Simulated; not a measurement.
Two isomers of C4H2F4: A = `F/C=C(/F)C=C(F)F`, B = `C=C(F)C(F)=C(F)F`.

Calculated with an electronic-structure code (gas phase, PBE0-D4/def2-TZVP geometries, no zero-point term in ΔE). CCSD(T)/CBS is the MP2 limit (def2-TZVPP, def2-QZVPP) plus CCSD(T) − MP2 in def2-TZVPP, frozen cores. Functionals use def2-TZVPP. B3LYP here is the variant with VWN-RPA as its local correlation; programs differ in this. Each species was taken in one conformer, which may not be the lowest.

A:

Z-matrix (Å, degrees):
```
C
C 1 1.331
F 1 1.335 2 120.6
H 1 1.081 2 124.4 3 180.0
C 2 1.438 1 125.4 3 0.0
F 2 1.339 1 117.2 3 -180.0
C 5 1.326 2 126.2 1 -180.0
H 5 1.081 2 117.1 1 0.0
F 7 1.311 5 123.0 2 -180.0
F 7 1.305 5 126.8 2 0.0
```

B:

Z-matrix (Å, degrees):
```
C
C 1 1.324
H 1 1.081 2 120.2
H 1 1.079 2 120.1 3 -180.0
F 2 1.336 1 121.1 3 0.0
C 2 1.450 1 125.2 3 -180.0
F 6 1.337 2 115.0 1 0.0
C 6 1.333 2 127.9 1 -179.9
F 8 1.307 6 122.6 2 -180.0
F 8 1.303 6 125.5 2 0.0
```

(1) Which isomer does CCSD(T)/CBS put lower? Give the gap. (Best estimate.)

(2) Give E(B) − E(A) in kJ/mol with r2SCAN-D4, MP2/def2-TZVPP, HF/def2-TZVPP, B3LYP-D4, B3LYP, LDA (SPW92), CCSD(T)/def2-SVP. (Estimate.)

(3) Does the order hold for the free energy at 298.15 K (harmonic terms from PBE0-D4)? (Estimate.)

Largest T1 diagnostic: 0.013.

Answers

(1) The program gave: A, by 15.0 kJ/mol.

(2) Computed: r2SCAN-D4 15.2, MP2/def2-TZVPP 17.5, HF/def2-TZVPP 16.8, B3LYP-D4 16.4, B3LYP 17.4, LDA (SPW92) 15.4, CCSD(T)/def2-SVP 18.0. None reverses the order clearly.

(3) Computed: Yes: G(B) − G(A) = +14.6 kJ/mol, for one conformer each. Modes under 60 cm⁻¹, often nearly free rotors, make the harmonic entropy too high.

Leaving LDA and LC-ωPBE aside and taking each functional with its dispersion term where it has one, the values, not all of them listed here, spread over 3.1 kJ/mol, from B97M-V to PBE-QIDH.

Wall times of runs on species here (10 atoms): LC-wPBE/def2-TZVPP single point (2 runs), 1.8 to 1.9 s each; B3LYP-D4/def2-TZVPP single point (2 runs), 3.1 to 3.5 s each; B97M-V/def2-TZVPP single point (2 runs), 5.5 to 7 s each; CCSD(T)/def2-SVP single point (2 runs), 12 to 13 s each; PBE0-D4/def2-TZVP relaxation (2 runs), 20 to 21 s each; CCSD(T)/def2-TZVPP single point (2 runs), 5.4 to 5.9 min each. They ran on 8 threads of Arm Neoverse V1 or Arm Neoverse V2. The hosts were shared with other jobs. The program was a development build.
